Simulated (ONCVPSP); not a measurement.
Transferability test, ONCV potential for einsteinium

- Element: Es
- Generator: ONCVPSP 4.0.1
- Type: optimised norm-conserving Vanderbilt (ONCV)
- Functional: PBE
- Relativity: scalar-relativistic
- Frozen core: [Xe] 4f14 5d10
- Valence charge: 21
- Reference configuration: 5f10 6s2 6p6 6d1 7s2
- Partial waves: 6s+7s: rc 2.26 bohr, ncon 3, nbas 6, qcut 5.1 1/bohr, 2 projectors; 6p: rc 2.88 bohr, ncon 4, nbas 9, qcut 5.1 1/bohr, 2 projectors, debl 0.9 Ha; 6d: rc 4.50 bohr, ncon 5, nbas 10, qcut 4.8 1/bohr, 3 projectors, debl 3.4 Ha; 5f: rc 1.58 bohr, ncon 4, nbas 8, qcut 14.5 1/bohr, 2 projectors, debl 3.8 Ha
- Local potential: polynomial inside 0.96 bohr (lpopt 3, dvloc0 0 Ha)
- Core correction: polynomial model core, fcfact 0.35

In the p channel the program set the typed energies aside and used -1.016, 0.250 Ha.

Energies are relative to the spin-unpolarised reference configuration 5f10 6s2 6p6 6d1 7s2; without spin polarisation the order of configurations can differ from experiment.

```csv
valence configuration,charge,ΔE all-electron (eV),error AE − PS (meV)
5f11 6s2 6p6 6d0 7s2,0,-5.683,-97
5f11 6s2 6p6 6d0 7s0,+2,13.460,-72
5f11 6s2 6p6 6d0.5 7s1.5,0,-3.996,-97
```

(1) What are ΔE and the potential's error for 5f11 6s2 6p6 6d0 7s1?

Note: ghosts flagged at negative energy: s at -177.5 eV, p at -48.7 eV, d at -53.5 eV; GHOST(+) flagged for d at 173.0 eV. A true bound ghost makes a file unfit for plane-wave use.

Answers

(1) ΔE = 0.981 eV all-electron; the error (AE − PS) is -89 meV.

The ONCVPSP run behind this took 8.9 s of wall time on one thread (processor not recorded).
